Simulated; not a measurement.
The numbers below are computed, except where a source is named.
Dispersion coefficients C6 (hartree bohr^6) between ground-configuration atoms and ions, from the Casimir-Polder integral (3/pi) of alpha_A(iw) alpha_B(iw). Code: a radial shooting solver on a logarithmic mesh with Libxc functionals. Model: scalar-relativistic Kohn-Sham, PBE, spin-polarised, spherical densities, finite nucleus; open shells are filled with parallel spins first (spin-orbit coupling, left out, can overturn this in heavy ions); Fermi nuclear charge, rms radius of each element as measured or else 0.836 A^(1/3) + 0.57 fm. Response by self-consistent Sternheimer equations with the Hartree and adiabatic LDA kernel, the relativistic mass of each level held fixed and spin-orbit coupling left out. For heavy and open-shell atoms this level of theory can miss by tens of per cent.

C6,Sr,Cm,Lr,W,Cs2+,Sn2+,Sb,Tl,Fr3+
Sr,2963,,,,,,,,
Cm,2423,2053,,,,,,,
Lr,2690,2244,2471,,,,,,
W,1480,1295,1395,840.0,,,,,
Cs2+,349.7,338.6,351.5,236.3,85.82,,,,
Sn2+,392.7,366.7,385.7,249.6,83.06,82.88,,,
Sb,1120,1001,1069,660.4,194.6,202.3,525.0,,
Tl,1598,1365,1488,866.5,234.9,250.8,673.1,911.7,
Fr3+,330.2,322.4,334.0,225.9,83.97,80.76,186.5,224.5,82.52

Static polarisabilities (bohr^3): Sr ([Kr] 5s2) 187.9, Cm ([Rn] 5f7 6d1 7s2) 135.4, Lr ([Rn] 5f14 7s2 7p1) 158.4, W ([Xe] 4f14 5d4 6s2) 69.15, Cs2+ ([Kr] 4d10 5s2 5p5) 11.75, Sn2+ ([Kr] 4d10 5s2) 14.73, Sb ([Kr] 4d10 5s2 5p3) 47.91, Tl ([Hg] 6p1) 89.82, Fr3+ ([Hg] 6p4) 10.91. The combination rule 2 Ca Cb / ((alpha_b/alpha_a) Ca + (alpha_a/alpha_b) Cb) gives 975.1 for Sb-Cm, against 1001 from the integral.

Time and hardware: 9 timed runs behind this needed 2 to 4.8 s of wall time each (median 3.5 s), on one thread (processor not recorded).
